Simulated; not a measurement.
Someone proposes this structure and relaxes it. B7, start arrangement: planar ring.

```xyz
7

B      1.9353     0.0000     0.0000
B      1.2067     1.5131     0.0000
B     -0.4307     1.8868     0.0000
B     -1.7437     0.8397     0.0000
B     -1.7437    -0.8397     0.0000
B     -0.4307    -1.8868     0.0000
B      1.2067    -1.5131     0.0000
```
Charge 0, spin multiplicity 2.

Q: Does this structure survive relaxation with PBE0-D3(BJ)/def2-TZVP, unrestricted, and what comes out?

A: After 12 energy evaluations the energy has fallen by 95.1 kcal/mol and the atoms rearrange to a network that is planar, 11 bonds (2 B with 2 neighbours, 2 B with 3 neighbours, 3 B with 4 neighbours). Against the start: Newly counted as bonds: B1–B3 (3.03 → 1.72 Å), B3–B7 (3.77 → 1.79 Å), B4–B6 (3.03 → 1.72 Å), B4–B7 (3.77 → 1.79 Å). The end point (C2v): minimum.

Final geometry:
```xyz
7

B      1.7423     0.3724     0.0000
B      1.5384     1.8493     0.0000
B      0.1793     1.0916     0.0000
B     -1.1043     0.0652     0.0000
B     -2.1426    -1.0941     0.0000
B     -0.7466    -1.6176     0.0000
B      0.5333    -0.6669     0.0000
```

Another start of this set ends 28.3 kcal/mol lower at this level (three-dimensional, 12 bonds (6 B with 3 neighbours, 1 B with 6 neighbours); C2v). <S²> is 0.95 against 0.75 for a pure state. The multiplicity was held at 2; other spin states were not compared, and one may lie lower. Bonds are judged by distance (1.2 times the sum of covalent radii, 1.32 for bridging hydrogen, 1.5 where pieces are held stiffly; atoms across a flat four-ring of two O, N, S or halogen bridges, and doubly bridged s-block atoms, are not joined).
